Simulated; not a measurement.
Values are calculated unless marked as measured or tabulated.
Species: Cf XXIX. Configuration: [Xe] 4f14 5d2. Level of theory: Dirac Kohn-Sham, exchange-only PBE, spin-unpolarised, spherical densities, finite nucleus; open shells fill j = l - 1/2 first; Fermi nuclear charge, rms radius 5.84 fm (estimated from 0.836 A^(1/3) + 0.57 fm) (a radial shooting solver on a logarithmic mesh with Libxc functionals).

Normalised radial functions P(r) = r R(r) (large component), r in bohr:

r           5s1/2    5p3/2
0.0022     0.2929   0.0181
0.002501   0.3072   0.0227
0.002865   0.3208   0.0287
0.003256   0.3313   0.0357
0.003731   0.3393   0.0449
0.00424    0.3428   0.0556
0.004858   0.3410   0.0694
0.005521   0.3330   0.0852
0.006326   0.3163   0.1053
0.00719    0.2915   0.1279
0.008237   0.2541   0.1561
0.009362   0.2075   0.1868
0.01073    0.1451   0.2240
0.01219    0.0741   0.2629
0.01397   -0.0132   0.3076
0.01587   -0.1044   0.3514
0.01819   -0.2067   0.3974
0.02067   -0.3023   0.4369
0.02368   -0.3945   0.4699
0.02691   -0.4625   0.4871
0.03083   -0.5028   0.4834
0.03505   -0.4992   0.4524
0.04015   -0.4404   0.3835
0.04563   -0.3279   0.2806
0.05228   -0.1497   0.1306
0.05942    0.0611  -0.0428
0.06808    0.3044  -0.2457
0.07737    0.5152  -0.4312
0.08864    0.6716  -0.5888
0.1007     0.7109  -0.6648
0.1154     0.6029  -0.6344
0.1312     0.3545  -0.4826
0.1503    -0.0317  -0.1967
0.1708    -0.4391   0.1530
0.1957    -0.8096   0.5366
0.2224    -0.9930   0.8205
0.2548    -0.9272   0.9456
0.2896    -0.6005   0.8388
0.3318    -0.0322   0.4802
0.3771     0.5907  -0.0310
0.4321     1.1838  -0.6398
0.4911     1.5466  -1.1422
0.5626     1.6504  -1.4774
0.6395     1.4970  -1.5471
0.7326     1.1579  -1.3775
0.8327     0.7880  -1.0694
0.954      0.4470  -0.7015
1.084      0.2235  -0.4056
1.242      0.0886  -0.1900
1.412      0.0304  -0.0773
1.617      0.0077  -0.0239
1.838      0.0016  -0.0063
2.106      0.0002  -0.0011

5s1/2: eigenvalue -1092.8 eV, 4 radial nodes at r = 0.0137, 0.0574, 0.149, 0.334 bohr, <r> = 0.562 bohr, 90 % of the charge inside 0.786 bohr. 5p3/2: eigenvalue -914.78 eV, 3 radial nodes at r = 0.0577, 0.162, 0.374 bohr, <r> = 0.633 bohr, 90 % of the charge inside 0.886 bohr.

Time and hardware: the calculation behind this needed 0.15 s on one thread (processor not recorded).
